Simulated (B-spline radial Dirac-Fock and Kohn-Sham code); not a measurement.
**Magnetic form factor of the 4d shell of Pu⁵³⁺**

System: plutonium as Pu⁵³⁺ in the configuration 1s2 2s2 2p6 3s2 3p6 3d10 4s2 4p6 4d5.

Model: relativistic Hartree-Fock (Dirac-Fock) wave functions, averaged over the configuration. Program: a radial finite-basis atomic code. ⟨j_K⟩ is the integral of the 4d radial density with the spherical Bessel function j_K(4πsr), s = sin θ/λ.

```
s (Å⁻¹)    ⟨j0⟩    ⟨j2⟩    ⟨j4⟩
      0  1.0000  0.0000  0.0000
   0.07  0.9963  0.0015  0.0000
   0.09  0.9938  0.0025  0.0000
   0.11  0.9908  0.0037  0.0000
   0.14  0.9852  0.0059  0.0000
   0.17  0.9782  0.0087  0.0000
   0.21  0.9669  0.0132  0.0001
   0.25  0.9534  0.0185  0.0001
   0.31  0.9291  0.0280  0.0003
   0.39  0.8899  0.0431  0.0007
   0.47  0.8436  0.0606  0.0014
   0.58  0.7707  0.0873  0.0032
   0.72  0.6667  0.1234  0.0071
   0.88  0.5407  0.1633  0.0143
   1.09  0.3793  0.2059  0.0286
   1.34  0.2146  0.2333  0.0520
```

Radial moments of the shell: ⟨r²⟩ = 0.1033, ⟨r⁴⟩ = 0.01557, ⟨r⁶⟩ = 0.003067 in powers of bohr.

Values without a named source are computed, but for edge energies of neutral atoms, which are taken from tables.
